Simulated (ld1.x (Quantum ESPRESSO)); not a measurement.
# Configuration tests for Au (RRKJ)

| Property | Result |
| --- | --- |
| Element | Au |
| Generator | ld1.x (Quantum ESPRESSO) 7.5 |
| Type | norm-conserving RRKJ (Kleinman–Bylander form) |
| Functional | BLYP |
| Relativity | scalar-relativistic |
| Frozen core | [Kr] 4d10 |
| Valence charge | 33 |
| Reference configuration | 4f14 5s2 5p6 5d9 6s2 6p0 |
| Partial waves | 5p (bound): rc 1.85 bohr; 5d (bound): rc 1.65 bohr; 4f (bound): rc 0.95 bohr; 5s (bound): rc 1.35 bohr |
| Local potential | the s channel |
| Core correction | Bessel-smoothed model core inside 0.45 bohr |
| rho0 | 0.001 |

Occupied shells without a wave of their own: 6s. They enter only through the test configuration that unscreens the potential, and ld1.x also counts them in the model core charge.

Energies are relative to the spin-unpolarised reference configuration 4f14 5s2 5p6 5d9 6s2 6p0; without spin polarisation the order of configurations can differ from experiment. The frozen-core shift is the all-electron ΔE with the core orbitals held at their reference shape minus the fully relaxed ΔE.

ld1.x takes every shell without a wave as core, so the model core holds the 6s electrons as well and exchange and correlation see them twice. This cancels in the reference configuration, but the file is broken for other ones, and its errors say nothing about a proper core correction.

```tsv
valence configuration	charge	ΔE all-electron (eV)	error AE − PS (meV)	frozen-core shift (meV)
4f14 5s2 5p6 5d10 6s1 6p0	0	-1.572	-1401	+6.1
4f14 5s2 5p6 5d10 6s0 6p0	+1	7.896	-3531	+10
4f14 5s2 5p6 5d9 6s0 6p0	+2	29.009	-4906	+9.8
4f14 5s2 5p6 5d9 6s1 6p1	0	5.764	-1653	+1.7
4f14 5s2 5p5 5d10 6s1 6p0	+1	64.434	-2312	+71
4f14 5s2 5p6 5d10 6s0 6p1	0	3.664	-3057	+8.0
4f14 5s1 5p6 5d10 6s1 6p0	+1	113.645	-2452	+80
```

These tests converged, but a pseudo level misses the all-electron one widely, so the file describes the atom poorly there or has found another state: 4f14 5s2 5p6 5d10 6s1 6p0: 6s by 1.7 eV; 4f14 5s2 5p6 5d10 6s0 6p0: empty 6s by 2.6 eV; 4f14 5s2 5p6 5d9 6s0 6p0: empty 6s by 3.4 eV; 4f14 5s2 5p6 5d9 6s1 6p1: 6s by 1.9 eV; 4f14 5s2 5p5 5d10 6s1 6p0: 6s by 2.6 eV; 4f14 5s2 5p6 5d10 6s0 6p1: empty 6s by 2.0 eV; 4f14 5s1 5p6 5d10 6s1 6p0: 6s by 2.7 eV.

The potential misses its own reference levels by up to 1.6 eV, so it is not fit for use.

Cost: the run behind this took 5.4 s of wall time on one thread (processor not recorded).
